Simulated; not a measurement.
`N#C[O][GaH2]` + `[SiH3]S` → `N#CS[SiH3]` + `[OH][GaH2]` at 400 K and 1 bar (substitution at a C–O bond).

Program: an electronic-structure code. Geometries: PBE0-D4/def2-TZVP. ΔE: electronic, gas phase. CBS: MP2 limit from def2 TZ/QZ plus the TZ coupled-cluster correction, frozen cores. For Ga outer-core shells are correlated without core-valence functions, which leaves a few kJ/mol of doubt a bond. Scalar relativity is left out up to krypton.

```
       species  CCSD(T)/CBS energy (Eh)  H − E (kJ/mol)  S (J/(mol·K))
`N#C[O][GaH2]`              -2093.04540            93.3          334.1
     `[SiH3]S`               -689.27336           109.8          293.0
  `N#CS[SiH3]`               -781.39734           118.6          343.2
  `[OH][GaH2]`              -2000.92981            89.0          281.3
```

H − E and S are ideal-gas, rigid-rotor, harmonic terms from PBE0-D4/def2-TZVP. 1 Eh = 2625.50 kJ/mol, R = 8.31446 J/(mol·K).

Q: By hand: ΔE, ΔH, ΔS and ΔG.

A: ΔE = (-781.39734) + (-2000.92981) − (-2093.04540) − (-689.27336) = -0.00839 Eh = -22.0 kJ/mol. Δ(H − E) = 118.6 + 89.0 − 93.3 − 109.8 = 4.5, so ΔH = -17.5 kJ/mol. ΔS = 343.2 + 281.3 − 334.1 − 293.0 = -2.6 J/(mol·K). ΔG = -17.5 − 400 × (-2.6)/1000 = -16.5 kJ/mol.

Q: By hand: the equilibrium constant, and the temperature at which ΔG would vanish if ΔH and ΔS stayed fixed.

A: log₁₀ K = −ΔG/(RT ln 10) = 2.2. ΔG = 0 at ΔH/ΔS = 6731 K, far beyond where these terms or the molecules hold.

The number of gas molecules stays the same, so ΔS is small and ΔH decides. A doubt of 5 kJ/mol in ΔE shifts log₁₀ K by 0.7 here. These are equilibria of isolated gas molecules and say nothing of rates. Largest T1 diagnostic: 0.015 (customary marks: 0.02 for closed shells, 0.045 for open ones).

Wall-clock times of runs on species here (5 to 7 atoms): PBE0-D4/def2-TZVP relaxation (4 runs), 7.5 to 57 s each; PBE0-D4/def2-TZVP vibrational analysis (4 runs), 28 to 98 s each. They ran on 2 threads of Arm Neoverse V2 or Intel Xeon Platinum 8488C (where recorded). Some hosts were shared, and the program was a development build.
